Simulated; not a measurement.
One change: `FCSS` becomes `FBSCF`.

PBE0-D4/def2-TZVP geometries, multiplicity 1. Each molecule was computed in one conformer, which needn't be the lowest.

```json
{"property": "zero-point energy (PBE0-D4/def2-TZVP) / kJ/mol", "`FCSS`": "108.6"}
{"property": "LUMO energy (PBE/def2-TZVPP) / eV", "`FCSS`": "-1.85"}
{"property": "ideal-gas entropy at 298 K and 1 bar (rigid rotor, harmonic PBE0-D4/def2-TZVP) / J/(mol·K)", "`FCSS`": "313"}
{"property": "LUMO energy (ωB97M-V/def2-TZVPP) / eV", "`FCSS`": "1.24"}
{"property": "HOMO energy (ωB97M-V/def2-TZVPP) / eV", "`FCSS`": "-9.68"}
{"property": "LUMO energy (B3LYP/def2-TZVPP) / eV", "`FCSS`": "-1.10"}
```

Q: What does the change do to each property? (An estimate is asked.)

A: the program gave:
```json
{"property": "zero-point energy (PBE0-D4/def2-TZVP) / kJ/mol", "`FBSCF`": "126.1", "shift": "17.5"}
{"property": "LUMO energy (PBE/def2-TZVPP) / eV", "`FBSCF`": "-1.81", "shift": "0.04"}
{"property": "ideal-gas entropy at 298 K and 1 bar (rigid rotor, harmonic PBE0-D4/def2-TZVP) / J/(mol·K)", "`FBSCF`": "326", "shift": "13"}
{"property": "LUMO energy (ωB97M-V/def2-TZVPP) / eV", "`FBSCF`": "1.15", "shift": "-0.09"}
{"property": "HOMO energy (ωB97M-V/def2-TZVPP) / eV", "`FBSCF`": "-10.53", "shift": "-0.85"}
{"property": "LUMO energy (B3LYP/def2-TZVPP) / eV", "`FBSCF`": "-1.07", "shift": "0.03"}
```

The zero-point energy changes by 17.5 kJ/mol with +3 modes. Modes under 60 cm⁻¹, often nearly free rotors, make the harmonic entropy too high.

B3LYP here is the variant with VWN-RPA as its local correlation; programs differ in this.

Positive LUMOs are unbound, so they and the gaps depend on the basis.

Wall-clock times of runs on species here (7 to 8 atoms): PBE0-D4/def2-TZVPP single point (2 runs), 2.4 to 3.8 s each; B97M-V/def2-TZVPP single point (2 runs), 8.5 to 13 s each; wB97M-V/def2-TZVPP single point (2 runs), 8.5 to 15 s each; PBE0-D4/def2-TZVP relaxation (2 runs), 24 to 39 s each; PBE0-D4/def2-TZVP vibrational analysis (2 runs), 75 s to 2.3 min each. They ran on 2 threads of Arm Neoverse V1 or Arm Neoverse V2. The hosts were shared, and the program was a development build.
